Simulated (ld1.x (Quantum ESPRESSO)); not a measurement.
Ra (Z = 88), TM: configuration errors across variants

radium, norm-conserving Troullier–Martins (Kleinman–Bylander form), made with ld1.x (Quantum ESPRESSO) 7.5 (PBE, scalar-relativistic). Core [Rn], reference 6d0 7s1 7p1. Waves: 7s (bound): rc 3.50 bohr; 7p (bound): rc 3.70 bohr; 5f channel at -0.1 Ry: rc 3.90 bohr; 6d (bound, empty): rc 3.20 bohr. Local part: the d channel. Core correction: a·sin(br)/r model core inside 3.00 bohr.

All-electron excitation energies from the reference (eV): (1) 6d0 7s1.5 7p0 -0.172; (2) 6d1 7s0 7p0 4.739; (3) 6d0 7s0 7p1 6.163; (4) 6d0 7s0 7p2 2.469.

Tests that are not counted but printed errors over 1 eV. “base”: 6d0 7s2 7p0 (solver errors, printed error -9.3 eV); 6d1 7s1 7p0 (an occupied level unbound or not found, printed error -2.7 eV); 1 more. “all radii but the core radius scaled by about 0.78 (s 2.74, p 2.90, d 2.52, f 3.06 bohr)”: 6d0 7s2 7p0 (solver errors, printed error -7.1 eV); 6d1 7s1 7p0 (pseudo-atom not self-consistent, printed error -6.3 eV); 1 more. “all radii but the core radius scaled by about 1.08 (s 3.78, p 4.00, d 3.46, f 4.22 bohr)”: 6d1 7s1 7p0 (solver errors, printed error -9.5 eV). “all radii but the core radius scaled by about 1.26 (s 4.40, p 4.66, d 4.02, f 4.90 bohr)”: 6d1 7s1 7p0 (pseudo-atom not self-consistent, printed error -9.8 eV). “all radii but the core radius scaled by about 1.37 (s 4.78, p 5.06, d 4.36, f 5.32 bohr)”: 6d0 7s2 7p0 (solver errors, printed error -9.8 eV); 6d1 7s1 7p0 (pseudo-atom not self-consistent, printed error -9.7 eV).

A true bound ghost makes a file unfit for plane-wave use even where its test errors are small: the radial tests pick states by their node count and pass the ghost by. Where a test does run into it, the solver fails or the error is huge.

Errors AE − PS in meV (a dash: test not solved or not reliable):

| change | (1) | (2) | (3) | (4) | bound ghosts |
| --- | --- | --- | --- | --- | --- |
| base | -4.4 | -24 | +92 | +9.8 | s |
| all radii but the core radius scaled by about 0.78 (s 2.74, p 2.90, d 2.52, f 3.06 bohr) | – | +11 | +70 | +36 | p, s |
| all radii but the core radius scaled by about 1.08 (s 3.78, p 4.00, d 3.46, f 4.22 bohr) | -4.9 | -35 | +101 | +11 | s |
| all radii but the core radius scaled by about 1.19 (s 4.18, p 4.42, d 3.82, f 4.66 bohr) | -6.9 | -42 | +79 | +1.6 | s |
| all radii but the core radius scaled by about 1.26 (s 4.40, p 4.66, d 4.02, f 4.90 bohr) | -8.3 | -42 | +59 | -4.5 | s |
| all radii but the core radius scaled by about 1.37 (s 4.78, p 5.06, d 4.36, f 5.32 bohr) | -12 | -35 | +36 | -15 | s |

Give the same row for: all radii but the core radius scaled by about 0.87 (s 3.06, p 3.22, d 2.80, f 3.40 bohr).

-3.5, -13, +53, +3.2; bound ghosts: p, s.

Time and hardware: 7 timed runs behind this took 1.7 to 3 s of wall time each (median 2.6 s), on one thread (processor not recorded).
